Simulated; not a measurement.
The seaborgium ion Sg2+ inside a hard spherical wall (all orbitals vanish at R), configuration held at [Rn] 5f14 6d3 7s1 and not refilled when levels cross. Method: scalar-relativistic Kohn-Sham, LDA (Slater exchange, VWN5 correlation), spin-polarised, spherical densities, finite nucleus; open shells are filled with parallel spins first (spin-orbit coupling, left out, can overturn this in heavy ions); Fermi nuclear charge, rms radius 5.97 fm (estimated from 0.836 A^(1/3) + 0.57 fm); computed with a radial shooting solver on a logarithmic mesh with Libxc functionals. Eigenvalues in eV for spin up, with the zero of energy where the potential of the charges vanishes at infinity; a dash marks a level that is unbound or too diffuse for the functional's potential to be trusted. A positive occupied level is held by the wall or, in an anion where self-interaction has pushed it up, behind a barrier. The pressure on the wall is -dE/dV.

| R (bohr) | E (hartree) | kinetic (hartree) | e(6p) | e(5f) | e(7s) | e(6d) | e(7p, empty) | e(7d, empty) | pressure (GPa) |
|---|---|---|---|---|---|---|---|---|---|
| free | -40434.4590 | 51202.378 | -59.188 | -48.152 | -22.949 | -21.340 | -13.930 | -6.581 | 0 |
| 15 | -40434.4590 | 51202.378 | -59.188 | -48.152 | -22.949 | -21.340 | -13.930 | -6.579 | < 0.0001 |
| 12 | -40434.4590 | 51202.378 | -59.188 | -48.152 | -22.949 | -21.340 | -13.930 | -6.549 | < 0.0001 |
| 8 | -40434.4590 | 51202.380 | -59.184 | -48.147 | -22.945 | -21.336 | -13.887 | -5.723 | 0.00646 |
| 7 | -40434.4584 | 51202.388 | -59.159 | -48.121 | -22.920 | -21.313 | -13.744 | -4.692 | 0.0673 |
| 6 | -40434.4539 | 51202.439 | -59.027 | -47.979 | -22.772 | -21.191 | -13.188 | -2.349 | 0.661 |
| 5 | -40434.4238 | 51202.695 | -58.466 | -47.362 | -22.011 | -20.630 | -11.158 | 3.279 | 6.13 |
| 3.5 | -40433.9071 | 51205.660 | -54.371 | -42.669 | -13.187 | -15.366 | 5.576 | 33.677 | 197 |
| 2.5 | -40430.2030 | 51223.630 | -40.047 | -27.253 | 29.034 | 6.617 | 68.556 | 120.26 | 3640 |
| 2 | -40419.8246 | 51269.297 | -10.828 | -1.354 | 112.97 | 49.622 | 177.37 | 252.49 | 22900 |
| 1.5 | -40370.6501 | 51461.726 | 100.99 | 74.524 | 387.66 | 199.30 | 503.98 | 619.40 | 216000 |

Cost: 11 timed runs behind this took 0.24 to 0.3 s of wall time each (median 0.28 s), on one thread (processor not recorded).
